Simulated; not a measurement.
Program: an electronic-structure code.

The input (input.yaml):

```yaml
crystal:
  periodic: [false, false, false]
  atoms:
    - { symbol: Hf, position_ang: [0.170231, 0.013161, 0.191625] }
    - { symbol: "N", position_ang: [0.295564, -0.024607, 2.218378] }
    - { symbol: H, position_ang: [-0.484638, -0.069686, 2.882755] }
    - { symbol: H, position_ang: [1.172285, 0.006169, 2.751769] }
    - { symbol: F, position_ang: [1.991478, -0.014048, -0.413343] }
    - { symbol: F, position_ang: [-0.713568, 1.627377, -0.392295] }
    - { symbol: F, position_ang: [-0.812469, -1.523439, -0.44331] }
    - { symbol: H, position_ang: [-2.606782, -0.381888, 1.128773] }
    - { symbol: H, position_ang: [-2.608602, 0.378461, 1.250548] }
magnetization:
  spin_polarized: true
  initial_magnetization: 1
basis:
  gaussian: { orbitals: def2-SVP }
hamiltonian:
  xc: pbe
  dispersion: d4
neb:
  order_check: false
  images: 5
  f_tol: 0.03
  max_iterations: 8
  max_displacement: 0.02
  optimiser: fire
  final_atoms:
    - { symbol: Hf, position_ang: [-0.40784615, 0.18786449, -0.09065997] }
    - { symbol: "N", position_ang: [-0.32320432, -0.26425239, 2.32062416] }
    - { symbol: H, position_ang: [-0.37079571, -1.26974824, 2.54000051] }
    - { symbol: H, position_ang: [0.53297627, 0.09827559, 2.76426465] }
    - { symbol: F, position_ang: [1.28965115, 1.01251315, 0.33681119] }
    - { symbol: F, position_ang: [-0.66379306, 0.66941953, -1.93578461] }
    - { symbol: F, position_ang: [-0.64517581, -1.732305, -0.11015709] }
    - { symbol: H, position_ang: [-1.89174937, 1.128994, 0.54617985] }
    - { symbol: H, position_ang: [-1.116564, 0.18073888, 2.80362131] }
  initial_path:
    images:
      - { positions_ang: [[0.170231, 0.013161, 0.191625], [0.295564, -0.024607, 2.218378], [-0.484638, -0.069686, 2.882755], [1.172285, 0.006169, 2.751769], [1.991478, -0.014048, -0.413343], [-0.713568, 1.627377, -0.392295], [-0.812469, -1.523439, -0.44331], [-2.606782, -0.381888, 1.128773], [-2.608602, 0.378461, 1.250548]] }
      - { positions_ang: [[0.10663789, 0.00578777, 0.12516084], [0.20721686, -0.01946749, 2.32949301], [-0.60364147, -0.13332529, 2.95490629], [1.08947004, 0.08482327, 2.85585475], [1.93850148, -0.02642739, -0.51028812], [-0.7854746, 1.62742062, -0.47783641], [-0.87580092, -1.54998042, -0.51145638], [-2.41993732, -0.24002929, 0.98941269], [-2.25347296, 0.26269821, 1.41965335]] }
      - { positions_ang: [[0.04304478, -0.00158546, 0.05869667], [0.11886971, -0.01432797, 2.44060802], [-0.72264495, -0.19696459, 3.02705757], [1.00665507, 0.16347754, 2.95994049], [1.88552496, -0.03880677, -0.60723324], [-0.8573812, 1.62746424, -0.56337783], [-0.93913283, -1.57652184, -0.57960275], [-2.23309263, -0.09817058, 0.85005237], [-1.89834391, 0.14693542, 1.5887587]] }
      - { positions_ang: [[-0.02054833, -0.00895869, -0.00776749], [0.03052257, -0.00918846, 2.55172303], [-0.84164842, -0.26060388, 3.09920886], [0.92384011, 0.24213181, 3.06402624], [1.83254844, -0.05118616, -0.70417837], [-0.9292878, 1.62750786, -0.64891924], [-1.00246475, -1.60306326, -0.64774913], [-2.04624795, 0.04368814, 0.71069206], [-1.54321487, 0.03117264, 1.75786405]] }
      - { positions_ang: [[-0.1496476, 0.05664904, -0.03539832], [-0.08738639, -0.09420977, 2.47469007], [-0.68469752, -0.59698533, 2.91280608], [0.79355216, 0.19417974, 2.96410571], [1.65158268, 0.30338028, -0.35718185], [-0.84078955, 1.30814508, -1.07787437], [-0.88336844, -1.64614384, -0.46855178], [-1.99474842, 0.40545676, 0.65585465], [-1.40099791, 0.08102805, 2.1064498]] }
      - { positions_ang: [[-0.27874688, 0.12225677, -0.06302914], [-0.20529536, -0.17923108, 2.39765711], [-0.52774661, -0.93336679, 2.72640329], [0.66326422, 0.14622766, 2.86418518], [1.47061691, 0.65794671, -0.01018533], [-0.75229131, 0.9887823, -1.50682949], [-0.76427212, -1.68922442, -0.28935443], [-1.9432489, 0.76722538, 0.60101725], [-1.25878095, 0.13088346, 2.45503556]] }
      - { positions_ang: [[-0.40784615, 0.18786449, -0.09065997], [-0.32320432, -0.26425239, 2.32062416], [-0.37079571, -1.26974824, 2.54000051], [0.53297627, 0.09827559, 2.76426465], [1.28965115, 1.01251315, 0.33681119], [-0.66379306, 0.66941953, -1.93578461], [-0.64517581, -1.732305, -0.11015709], [-1.89174937, 1.128994, 0.54617985], [-1.116564, 0.18073888, 2.80362131]] }
```

Run as:

```bash
$ dft run input.yaml --threads 2 --pin off --max-ram 3072MiB --backend cpu --events-out ev --progress --plain --runs-dir out
```

Q: What does the program answer?

A: The input was rejected before any iteration.

```
Error: a molecule whose nuclei and cores have a total charge of 50 cannot have a net charge of 0 together with 1 unpaired electrons
```

Time and hardware: a run of the PBE-D4/def2-SVP path search behind this (9 atoms in its input) lasted 0.03 s of wall time on 2 threads of Arm Neoverse V2. The host was shared with other jobs. The program was a development build.
